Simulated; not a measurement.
Excited configurations of Rf III: one electron is placed in a higher orbital outside [Rn] 5f14 7s1. The ground configuration is [Rn] 5f14 7s2. Calculated with a radial shooting solver on a logarithmic mesh with Libxc functionals: non-relativistic Kohn-Sham, PBEsol, spin-polarised, spherical densities, point nucleus; open shells are filled with parallel spins first (spin-orbit coupling, left out, can overturn this in heavy ions); relativity is left out, which matters for an element this heavy. Excitation = E - E(ground); binding = E(ion) - E, where the ion is the core of charge +3; n* = 3/sqrt(2 binding) in atomic units, and the quantum defect is n - n*.

outer orbital,excitation (eV),binding (eV),n*,quantum defect,eigenvalue (eV),<r> (bohr)
6d,-4.382,24.605,2.231,3.769,-19.780,2.180
6f,11.121,9.102,3.668,2.332,-7.000,4.736
7p,3.454,16.769,2.702,4.298,-14.102,3.754
7d,9.609,10.614,3.397,3.603,-8.816,5.093

The Delta-SCF ionisation energy is 20.223 eV (NIST Atomic Spectra Database: 23.84 eV, theoretical). Self-interaction in the functional shifts the binding energies and quantum defects, so they are the method's values and not measured ones. Relativity is left out here, which matters for elements this heavy. A negative excitation energy means that this level of theory puts the configuration below the NIST ground configuration.

Cost: 6 timed runs behind this took 0.26 to 0.29 s of wall time each (median 0.27 s), on one thread of Arm Neoverse V2. The hosts were shared with other jobs.
